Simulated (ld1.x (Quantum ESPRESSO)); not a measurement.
# Scattering properties, ultrasoft potential for copper (Cu)

Cu, ultrasoft, made with ld1.x (Quantum ESPRESSO) 7.5 (BP86, scalar-relativistic). Core [Ne] 3s2, reference 3p6 3d10 4s0.5 4p0.5. Waves: 4s (bound): rcut 2.25, rcutus 2.60 bohr; 4s channel at -0.1 Ry: rcut 2.25, rcutus 2.60 bohr; 3p (bound): rcut 1.05, rcutus 1.15 bohr; 4p (bound): rcut 1.05, rcutus 1.15 bohr; 3d (bound): rcut 1.05, rcutus 1.40 bohr; 3d channel at 0.35 Ry: rcut 1.05, rcutus 1.40 bohr. Local part: all-electron potential smoothed inside 1.35 bohr (lloc = -2). Core correction: a·sin(br)/r model core, default radius (core density twice the valence density). Augmentation charge: built from norm-conserving waves at rcut, not smoothed further.

The phase is arctan(r·u′/u) with u = r·R(r), unwrapped; energies in Ry, scanned from -7 to 5 Ry. A pole is an energy at which the radial function vanishes at the test radius. The pseudo phase is shifted by a multiple of π to meet the all-electron one at the reference energy, and phase errors are pseudo minus all-electron; the curves can meet again beyond the range given. Levels narrower than the energy grid can be missing from the lists of poles. n/a: not evaluated, since a narrow level or a reset projector energy made the automatic matching unsafe.

```
channel  radius (bohr)  reference energy (Ry)  poles, all-electron  poles, pseudo  unbroken range about the reference energy with phases within 0.05 rad  phase error 1 Ry above the reference energy (rad)
      s           2.86                  -0.41                 0.65     0.63, 3.26                                       not even at the reference energy                                             -0.006
      p           2.86                  -0.10                 1.57    -5.41, 2.13                                                                    n/a                                                n/a
      d           2.86                  -0.47          -0.40, 3.29    -0.43, 3.27                                       not even at the reference energy                                             -0.013
```

A Bessel basis up to 400 Ry misses an occupied level by 1.26 Ry, so cutoffs and ghosts were not judged. The potential misses its own reference levels by up to 0.3 eV.

Phases in the d channel:

```json
{"E (Ry)": "-7.00", "all-electron": "1.441", "pseudo": "1.441"}
{"E (Ry)": "-6.74", "all-electron": "1.438", "pseudo": "1.438"}
{"E (Ry)": "-6.48", "all-electron": "1.436", "pseudo": "1.436"}
{"E (Ry)": "-6.22", "all-electron": "1.433", "pseudo": "1.433"}
{"E (Ry)": "-5.96", "all-electron": "1.430", "pseudo": "1.430"}
{"E (Ry)": "-5.70", "all-electron": "1.427", "pseudo": "1.427"}
{"E (Ry)": "-5.44", "all-electron": "1.424", "pseudo": "1.424"}
{"E (Ry)": "-5.18", "all-electron": "1.421", "pseudo": "1.420"}
{"E (Ry)": "-4.92", "all-electron": "1.417", "pseudo": "1.417"}
{"E (Ry)": "-4.66", "all-electron": "1.413", "pseudo": "1.413"}
{"E (Ry)": "-4.40", "all-electron": "1.408", "pseudo": "1.408"}
{"E (Ry)": "-4.14", "all-electron": "1.404", "pseudo": "1.403"}
{"E (Ry)": "-3.88", "all-electron": "1.399", "pseudo": "1.398"}
{"E (Ry)": "-3.62", "all-electron": "1.393", "pseudo": "1.392"}
{"E (Ry)": "-3.36", "all-electron": "1.386", "pseudo": "1.386"}
{"E (Ry)": "-3.10", "all-electron": "1.379", "pseudo": "1.379"}
{"E (Ry)": "-2.84", "all-electron": "1.371", "pseudo": "1.371"}
{"E (Ry)": "-2.58", "all-electron": "1.362", "pseudo": "1.362"}
{"E (Ry)": "-2.32", "all-electron": "1.352", "pseudo": "1.351"}
{"E (Ry)": "-2.06", "all-electron": "1.339", "pseudo": "1.338"}
{"E (Ry)": "-1.80", "all-electron": "1.325", "pseudo": "1.323"}
{"E (Ry)": "-1.54", "all-electron": "1.306", "pseudo": "1.304"}
{"E (Ry)": "-1.28", "all-electron": "1.280", "pseudo": "1.278"}
{"E (Ry)": "-1.02", "all-electron": "1.241", "pseudo": "1.237"}
{"E (Ry)": "-0.76", "all-electron": "1.157", "pseudo": "1.143"}
{"E (Ry)": "-0.50", "all-electron": "-0.311", "pseudo": "-0.945"}
{"E (Ry)": "-0.24", "all-electron": "-1.796", "pseudo": "-1.810"}
{"E (Ry)": "0.02", "all-electron": "-1.908", "pseudo": "-1.916"}
{"E (Ry)": "0.28", "all-electron": "-2.001", "pseudo": "-2.010"}
{"E (Ry)": "0.54", "all-electron": "-2.126", "pseudo": "-2.139"}
{"E (Ry)": "0.80", "all-electron": "-2.335", "pseudo": "-2.358"}
{"E (Ry)": "1.06", "all-electron": "-2.741", "pseudo": "-2.787"}
{"E (Ry)": "1.32", "all-electron": "-3.420", "pseudo": "-3.478"}
{"E (Ry)": "1.58", "all-electron": "-3.990", "pseudo": "-4.024"}
{"E (Ry)": "1.84", "all-electron": "-4.286", "pseudo": "-4.303"}
{"E (Ry)": "2.10", "all-electron": "-4.444", "pseudo": "-4.454"}
{"E (Ry)": "2.36", "all-electron": "-4.540", "pseudo": "-4.546"}
{"E (Ry)": "2.62", "all-electron": "-4.605", "pseudo": "-4.610"}
{"E (Ry)": "2.88", "all-electron": "-4.654", "pseudo": "-4.657"}
{"E (Ry)": "3.14", "all-electron": "-4.693", "pseudo": "-4.696"}
{"E (Ry)": "3.40", "all-electron": "-4.726", "pseudo": "-4.729"}
{"E (Ry)": "3.66", "all-electron": "-4.757", "pseudo": "-4.760"}
{"E (Ry)": "3.92", "all-electron": "-4.787", "pseudo": "-4.790"}
{"E (Ry)": "4.18", "all-electron": "-4.819", "pseudo": "-4.822"}
{"E (Ry)": "4.44", "all-electron": "-4.854", "pseudo": "-4.857"}
{"E (Ry)": "4.70", "all-electron": "-4.897", "pseudo": "-4.901"}
{"E (Ry)": "4.96", "all-electron": "-4.954", "pseudo": "-4.958"}
```

The calculation behind this took 1.6 s of wall time on one thread (processor not recorded).
